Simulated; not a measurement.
Correlation energies from several functionals, in hartree. Species: Pd [Kr] 4d10; Ca [Ar] 4s2; Hg [Hg]; Ac+ [Rn] 7s2. Method: non-relativistic Kohn-Sham, r2SCAN, spin-polarised, spherical densities, point nucleus; meta-GGA in the generalised Kohn-Sham scheme; computed with a radial shooting solver on a logarithmic mesh with Libxc functionals. Every spin shell is full or empty, so the densities are truly spherical. Functionals are evaluated on that one density, not self-consistently.

functional       Pd        Ca       Hg      Ac+
PW92        -4.3437   -1.5758  -8.3229  -9.2507
PZ          -4.3415   -1.5733  -8.3297  -9.2623
Wigner      -2.4569   -1.0187  -4.3263  -4.7464
Chachiyo    -4.2843   -1.5484  -8.2312  -9.1536
LYP         -2.3166  -0.83116  -4.3445  -4.7835
PW91        -2.6109  -0.84742  -5.2599  -5.8606
AM05        -4.0402   -1.4323  -7.8417  -8.7284
B95         -2.9242  -0.91184  -6.0738  -6.8185
Tao-Mo      -2.3328  -0.71769  -4.7954  -5.3459

Run times: 4 timed runs behind this took 0.19 to 0.35 s of wall time each, on one thread (processor not recorded).
